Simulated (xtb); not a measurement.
xtb input (GFN2-xTB):

```bash
xtb mol.xyz --gfn 2 --sp --chrg 1 --uhf 0
```
mol.xyz:
```
6

Al     0.51373138    -0.10586590     0.27596507
C     -0.06661567     1.32950840    -0.95262906
H     -0.92803417     1.84076126    -0.51366780
H     -0.38376505     0.87718242    -1.89651772
H      0.71765315     2.05903835    -1.15229376
F     -0.63162976    -1.26419730     0.63230086
```

End of the output:

```
         :::::::::::::::::::::::::::::::::::::::::::::::::::::
         ::                     SUMMARY                     ::
         :::::::::::::::::::::::::::::::::::::::::::::::::::::
         :: total energy              -9.027512335121 Eh    ::
         :: gradient norm              0.061106072174 Eh/a0 ::
         :: HOMO-LUMO gap              2.339358818398 eV    ::
         ::.................................................::
         :: SCC energy                -9.099520058544 Eh    ::
         :: -> isotropic ES            0.148088806136 Eh    ::
         :: -> anisotropic ES         -0.009983788026 Eh    ::
         :: -> anisotropic XC          0.007193168093 Eh    ::
         :: -> dispersion             -0.001514109729 Eh    ::
         :: repulsion energy           0.072007723422 Eh    ::
         :: add. restraining           0.000000000000 Eh    ::
         :: total charge               1.000000000000 e     ::
         :::::::::::::::::::::::::::::::::::::::::::::::::::::

           -------------------------------------------------
          |                Property Printout                |
           -------------------------------------------------

    * Orbital Energies and Occupations

         #    Occupation            Energy/Eh            Energy/eV
      -------------------------------------------------------------
         1        2.0000           -1.0258549             -27.9149
         2        2.0000           -0.8394404             -22.8423
         3        2.0000           -0.7490311             -20.3822
         4        2.0000           -0.7332223             -19.9520
         5        2.0000           -0.7299270             -19.8623
         6        2.0000           -0.7238293             -19.6964
         7        2.0000           -0.7229536             -19.6726
         8        2.0000           -0.6952830             -18.9196 (HOMO)
         9                         -0.6093132             -16.5803 (LUMO)
        10                         -0.4923704             -13.3981
Note: The following floating-point exceptions are signalling: IEEE_DENORMAL
normal termination of xtb
        11                         -0.4493248             -12.2268
        12                         -0.4376225             -11.9083
        13                         -0.3312018              -9.0125
        14                         -0.3166118              -8.6154
        15                         -0.2677643              -7.2862
        16                         -0.0672811              -1.8308
        17                         -0.0321751              -0.8755
        18                         -0.0241110              -0.6561
        19                          0.1653969               4.5007
        20                          0.5833976              15.8751
      -------------------------------------------------------------
                  HL-Gap            0.0859699 Eh            2.3394 eV
             Fermi-level           -0.6522981 Eh          -17.7499 eV

     #   Z          covCN         q      C6AA      α(0)
     1  13 Al       1.511     0.741   184.584    33.522
     2   6 C        3.611    -0.169    24.373     7.128
     3   1 H        0.924     0.191     1.146     1.674
     4   1 H        0.924     0.191     1.146     1.674
     5   1 H        0.925     0.206     1.070     1.618
     6   9 F        0.672    -0.160    10.851     3.889

 Mol. C6AA /au·bohr⁶  :        581.513272
 Mol. C8AA /au·bohr⁸  :      32083.510417
 Mol. α(0) /au        :         49.504911

Wiberg/Mayer (AO) data.
largest (>0.10) Wiberg bond orders for each atom

 ---------------------------------------------------------------------------
     #   Z sym  total        # sym  WBO       # sym  WBO       # sym  WBO
 ---------------------------------------------------------------------------
     1  13 Al   2.804 --     6 F    1.394     2 C    1.199
     2   6 C    3.936 --     1 Al   1.199     3 H    0.896     4 H    0.896
                             5 H    0.876
     3   1 H    0.964 --     2 C    0.896
     4   1 H    0.964 --     2 C    0.896
     5   1 H    0.958 --     2 C    0.876
     6   9 F    1.469 --     1 Al   1.394
 ---------------------------------------------------------------------------

Topologies differ in total number of bonds
Writing topology from bond orders to xtbtopo.mol

molecular dipole:
                 x           y           z       tot (Debye)
 q only:        0.738       1.591      -0.818
   full:        1.180       1.552      -0.617       5.199
molecular quadrupole (traceless):
                xx          xy          yy          xz          yz          zz
 q only:       -1.982      -1.284       1.715       1.169      -3.568       0.267
  q+dip:       -1.245      -1.562       1.219       1.944      -3.846       0.026
   full:       -0.876      -3.157      -0.359       2.059      -1.353       1.236

           -------------------------------------------------
          | TOTAL ENERGY               -9.027512335121 Eh   |
          | GRADIENT NORM               0.061106072174 Eh/α |
          | HOMO-LUMO GAP               2.339358818398 eV   |
           -------------------------------------------------

------------------------------------------------------------------------
------------------------------------------------------------------------
 total:
 SCF:
```
